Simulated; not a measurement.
H₂Se, charge -1, doublet, at the geometry of the source list (a state made from the parent by changing its charge; the spin is typed, not shown lowest) (a gas-phase anion, which may not be bound at this level); R2SCAN/def2-TZVP run with an electronic-structure code.

A correct input:

The program was given this input:
Input:
```yaml
crystal:
  periodic: [false, false, false]
  atoms:
    - {symbol: Se, position_ang: [-0.00260000, 0.66900000, 0.00000000]}
    - {symbol: H, position_ang: [-1.03130000, -0.33780000, 0.00000000]}
    - {symbol: H, position_ang: [1.03390000, -0.33120000, -0.00000000]}
basis:
  gaussian:
    orbitals: def2-TZVP
hamiltonian:
  xc: r2scan
total_charge: -1
magnetization: {spin_polarized: true, initial_magnetization: 1}
```

It converges to -2402.65218 Eh.

Edit:
```diff
 total_charge: -1
-magnetization: {spin_polarized: true, initial_magnetization: 1}
+magnetization: {spin_polarized: true, initial_magnetization: 2}
```

Q: What does the program do after this edit?

A: initial_magnetization was given the multiplicity, not the unpaired electrons. The program stops before any SCF cycle: `Error: a molecule whose nuclei and cores have a total charge of 36 cannot have a net charge of -1 together with 2 unpaired electrons`.

Edit:
Input:
```diff
 hamiltonian:
-  xc: r2scan
+  xc: r2can
 total_charge: -1
```

Q: What happens when this is run?

A: The functional is misspelt as r2can. The program stops before any SCF cycle: `Error: YAML parse error: error: line 11 column 7: hamiltonian.xc: unknown variant 'r2can', expected one of 'lda', 'lda-pw', 'pw92', 'pbe', 'pbesol', 'rpbe', 'revpbe', 'blyp', 'pbe0', 'revpbe0', 'b3lyp', 'b3lyp5', 'hse06', 'wpbeh', 'hiss', 'lc_wpbe', 'cam_b3lyp`.

Edit:
```diff
   xc: r2scan
-total_charge: -1
+total_charge: -1.5
 magnetization: {spin_polarized: true, initial_magnetization: 1}
```

Q: What happens when this is run?

A: The charge isn't a whole number. The program stops before any SCF cycle: `Error: invalid value for 'total_charge': a molecule in open space takes a whole number`.

Edit:
```diff
-    - {symbol: H, position_ang: [-1.03130000, -0.33780000, 0.00000000]}
+    - {symbol: H, position_ang: [-0.31121000, 0.36696000, 0.00000000]}
```

Q: What does the program do after this edit?

A: Two atoms were placed far too close. The run ends without an error, but with the wrong result: -2398.07105 Eh against -2402.65218 Eh for the correct input (4.58 Eh).
